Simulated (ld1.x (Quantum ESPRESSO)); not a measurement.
PBE TM dataset for Zr, scalar-relativistic all-electron reference.

ld1.x (Quantum ESPRESSO) 7.5 input, shortened:

```
&input
   title='Zr', zed=40., rel=1, dft='PBE', iswitch=3,
   config='[Kr] 4d2 5s2 5p0'
 /
 &inputp
   pseudotype=2, tm=.true., lloc=2,
   nlcc=.false.
 /
3
5S  1  0   2.00   0.00  2.70  2.70  0.0
4P  2  1   6.00   0.00  2.25  2.25  0.0
4D  3  2   2.00   0.00  2.50  2.50  0.0
 &test
   configts(1)='4p6 4d2 5s2 5p0'
 /
```

All-electron outer shells of the reference configuration (PBE, scalar-relativistic, ld1.x):

| shell | level (eV) | outermost node (bohr) | outermost maximum (bohr) |
| --- | --- | --- | --- |
| 3d | -174.71 | – | 0.35 |
| 4s | -54.50 | 0.55 | 1.08 |
| 4p | -32.46 | 0.56 | 1.17 |
| 5s | -4.44 | 1.47 | 3.15 |
| 4d | -3.60 | 0.58 | 1.59 |
| 5p | -1.47 | 1.70 | 4.15 |

Calculated quality:

```json
{"Cutoffs needed": "25 Ry and 35 Ry (the cutoffs (Ry, on a coarse ladder) from which the occupation-weighted sum of valence levels, in a spherical-Bessel basis at the reference potential, stays within 10 and 1 mRy of its value at 400 Ry)", "Ghost test": "ghost state, extra bound levels that the all-electron valence spectrum of the same l lacks: s at -44.2 eV; a true bound ghost makes a file unfit for plane-wave use (spherical-Bessel basis up to 400 Ry, 20 bohr box)", "Largest excitation error": "+313 meV (all-electron minus pseudo) for 4p6 4d0 5s0 5p0, out of 7 test configurations"}
```

Generation and tests took about 2.2 s on one core of a shared server CPU.
